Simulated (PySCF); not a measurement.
PBE against CAM-B3LYP for molecules with a metal or metalloid centre: dipole moment.

Values in D, from PySCF. Where two bases are given, the first is that of PBE. CAM-B3LYP is a level with its own limits.

```tsv
system	basis	PBE	CAM-B3LYP	PBE − CAM-B3LYP
[CH3][Al]([CH3])[S][SiH3] singlet	def2-TZVP	1.59	1.63	-0.05
Ge(H)(Cl)(Br)2 singlet	def2-TZVP	1.18	1.32	-0.14
CB(C)C[SiH2]N singlet	def2-SVP	0.91	0.88	0.03
Ga(OH)3(OMe2) singlet	def2-TZVP	3.14	3.33	-0.19
C[Si](O)(O)C[Si](O)(O)O singlet	def2-SVP	0.95	1.06	-0.11
OB(O)[NH][Ge]([Cl])([Cl])[Cl] singlet	def2-TZVP	0.85	0.81	0.05
Si(H)(Vi)(NH2)2 singlet	def2-TZVP	0.76	0.66	0.10
Si(H)(Me)(Et)2 singlet	def2-SVP	0.52	0.46	0.06
C[SiH](C)O[SiH2][O][GeH3] singlet	def2-SVP	1.44	1.51	-0.07
Si(Me)4 singlet	def2-SVP	0.00	0.00	0.00
Se(H)(F) singlet	def2-TZVP	1.71	1.98	-0.27
Si(CF3)2(H)2 singlet	def2-TZVP	1.84	2.24	-0.40
Te(SeH)(OSiH3) singlet	def2-TZVP	1.05	1.19	-0.14
CB(C)/C=[CH]/[Ge]([Cl])([Cl])[Cl] singlet	def2-SVP	3.57	3.50	0.07
Si(Me)2(SMe)2 singlet	def2-SVP	1.95	2.00	-0.05
[SiH3][SiH2][Ge]([Cl])([Cl])[Cl] singlet	def2-TZVP	3.08	3.32	-0.24
Sn(OMe)3(SMe) singlet	def2-SVP	0.61	0.71	-0.11
CB(C)S[Si](O)(O)O singlet	def2-SVP	1.37	1.24	0.12
Ga(H)(Et)(OMe) singlet	def2-TZVP	0.80	0.93	-0.13
[SiH3]C[CH2][Ge]([Cl])([Cl])[Cl] singlet	def2-TZVP	2.29	2.39	-0.10
Ge(H)2(Br)(OH) singlet	def2-TZVP	1.48	1.59	-0.11
Zn(Me)(NMe2) singlet	def2-TZVP	0.42	0.41	0.01
[OH][Al]([OH])[Al]([OH])[OH] singlet	def2-TZVP	0.03	0.03	0.00
CSC[SiH2]c1cccs1 singlet	def2-SVP	0.51	0.51	0.01
```

What do these rows say about the size and sign of the difference from CAM-B3LYP?

The mean difference from CAM-B3LYP is -0.07 D (median -0.06) and the mean absolute one 0.11 D (median 0.10); PBE lies above in 8 and below in 16 of 24 cases. It is closest for Si(Me)4 singlet (0.00), [OH][Al]([OH])[Al]([OH])[OH] singlet (0.00), CSC[SiH2]c1cccs1 singlet (0.01) and furthest off for Si(CF3)2(H)2 singlet (-0.40), Se(H)(F) singlet (-0.27), [SiH3][SiH2][Ge]([Cl])([Cl])[Cl] singlet (-0.24).
